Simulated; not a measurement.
The mendelevium ion Md28+, configuration [Xe] 4f14 5d5. Calculated with a radial shooting solver on a logarithmic mesh with Libxc functionals: scalar-relativistic Kohn-Sham, PBE, spin-unpolarised, spherical densities, point nucleus.

Radial electron density D(r) = 4 pi r^2 rho(r):

r (bohr)  D(r) (e/bohr)
0.001624          63.34
0.00186           72.41
0.002114          81.60
0.002422          91.90
0.002753          101.9
0.003154          112.6
0.003585          122.3
0.004107          131.9
0.004668          139.6
0.005348          146.0
0.006078          149.9
0.006963          151.2
0.007914          150.0
0.008995          146.5
0.01031           141.1
0.01171           135.7
0.01342           131.4
0.01525           130.5
0.01747           134.5
0.01986           143.7
0.02275           158.7
0.02586           175.4
0.02963           192.1
0.03367           202.3
0.03858           203.7
0.04384           195.7
0.05023           180.6
0.05709           167.0
0.06541           161.2
0.07434           167.5
0.08517           183.3
0.0968            196.8
0.1109            197.7
0.126             181.4
0.1433            155.3
0.1641            132.2
0.1865            126.7
0.2137            136.6
0.2429            146.7
0.2783            142.1
0.3163            120.0
0.3624            88.09
0.4118            63.44
0.4718            49.02
0.5363            42.46
0.6144            35.38
0.6983            25.78
0.8               14.80
0.9093            6.941
1.042             2.362
1.184            0.6455
1.356            0.1159
1.542           0.01608
1.766          0.001283

D(r) has 4 maxima, at r = 0.00696, 0.0368, 0.104, 0.253 bohr, and minima at 0.0148, 0.0649, 0.182 bohr, inside which lie 1.81, 10.67, 30.20 electrons.

Run time: the calculation behind this needed 0.16 s of wall time on one thread (processor not recorded).
